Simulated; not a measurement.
Trial structure: Si(Me)2, multiplicity 5.

```xyz
9

Si    -0.0125    -0.0001     1.2338
C      0.5677     1.3878     0.0292
H      0.1353     2.2901     0.2359
H      0.4341     1.1158    -1.0246
H      1.6689     1.5166     0.1602
C     -0.6048    -1.4039     0.0444
H      0.2297    -1.8338    -0.4748
H     -1.2661    -0.9437    -0.7407
H     -1.1524    -2.1288     0.5367
```
Charge 0, spin multiplicity 5.

Level of theory: PBE0/def2-TZVP, unrestricted as run.

After 28 energy evaluations the energy has fallen by 80.1 kcal/mol and it ends as a complex of CH3Si + CH3 (closest contact H4···H9 2.7 Å), SMILES C[Si].[CH3]. Against the intended bonding: No longer counted as bonds: Si1–C6 (1.93 → 4.29 Å). The end point (Cs): minimum of the loosely bound pieces.

Final geometry:
```xyz
9

Si     0.3861     1.0496     2.2207
C      0.7107     1.5383     0.3631
H      0.1610     2.4576     0.1686
H      0.3484     0.7157    -0.2530
H      1.7834     1.6833     0.2484
C     -0.8422    -1.8505    -0.6896
H     -0.0384    -2.3859    -1.1739
H     -1.7286    -1.5887    -1.2493
H     -0.7804    -1.6195     0.3651
```

At this level the state lies 114.0 kcal/mol above the end found at multiplicity 1. At the end point <S²> = 6.01. Which piece holds the spin is not read from the run. Distances between the pieces and their soft modes are only loosely converged. Bonds are judged by distance (1.2 times the sum of covalent radii, 1.32 for bridging hydrogen, 1.5 where pieces are held stiffly; atoms across a flat four-ring of two O, N, S or halogen bridges, and doubly bridged s-block atoms, are not joined).
